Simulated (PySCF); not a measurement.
Species: CH₉NPSi₂ (doublet state).
Numbering: `[CH3:1][N:2]([SiH2:3])[SiH2:4][PH2:5]` (hydrogens: H6, H7, H8 on C1; H9, H10 on Si3; H11, H12 on Si4; H13, H14 on P5)

Geometry (GFN2-xTB, Å), atoms numbered from 1 in this order:
```
atom  x, y, z in Å
C1    -1.0471   -0.3585   -1.0468
N2    -0.4476    0.4282    0.0094
Si3   -1.2843    1.8560    0.5421
Si4    0.8577   -0.2224    0.9389
P5     2.0120   -1.6163   -0.3810
H6    -1.8894   -0.9502   -0.6758
H7    -1.4110    0.2903   -1.8444
H8    -0.3095   -1.0446   -1.4701
H9    -2.0502    1.5994    1.7584
H10   -2.0955    2.3359   -0.5734
H11    1.5945    0.9495    1.4165
H12    0.4148   -1.0332    2.0849
H13    2.5192   -0.6257   -1.2017
H14    3.1358   -1.6089    0.4207
```

The hyperfine couplings belong to this conformer and change with its torsions.

Computed, not measured: UKS B3LYP, pcH-1 on C H N P Si, non-relativistic, mean-field spin-orbit, GIAO (PySCF 2.14.0). One conformer (not necessarily the lowest) at the GFN2-xTB geometry, without solvent, vibrations or thermal averaging. Couplings are sensitive to structure, and on GFN2-xTB geometries they can be far from those on DFT ones, by a factor of two or more for some ions and for spin on atoms past the first row. The SCF solution wasn't tested for stability.

Problem. The isotropic 29Si couplings are -514.4, -3.3 MHz. Assign them to Si3; Si4.

Solution. 
| site | a_iso (MHz) | ρ(0) (bohr⁻³) | position | distance from Si3 (Å) | spin population | largest \|T\| (MHz) |
| --- | --- | --- | --- | --- | --- | --- |
| Si3 | -514.4 | +0.5800 | largest spin population | 0.00 | +0.90 | 160.5 |
| Si4 | -3.3 | +0.0037 | 2 bonds from Si3 | 3.01 | 0.00 | 2.1 |

ρ(0) is the spin density at the nucleus and T the dipolar tensor; a_iso includes a spin–orbit part; entries for several nuclei are means. The largest Mulliken spin population is on Si3 (+0.90). The angles at Si3 add up to 332.7°, so it is pyramidal.

Nuclei that the bonding pattern makes equivalent are averaged, as if the motion that swaps them (rotation, inversion, ring flip) were fast. The three 1H nuclei of mean +6.8 MHz run from 4.4 to 10.4 MHz in the frozen geometry. The 1H value of +68.4 MHz is a mean of couplings from 33.2 to 103.6 MHz in this one geometry, not an average over conformers.

Timing: the PySCF run behind this (14 atoms in its input) took 59 s on one thread of Arm Neoverse V1, with a peak memory of 0.93 GiB. The host was shared with other jobs.
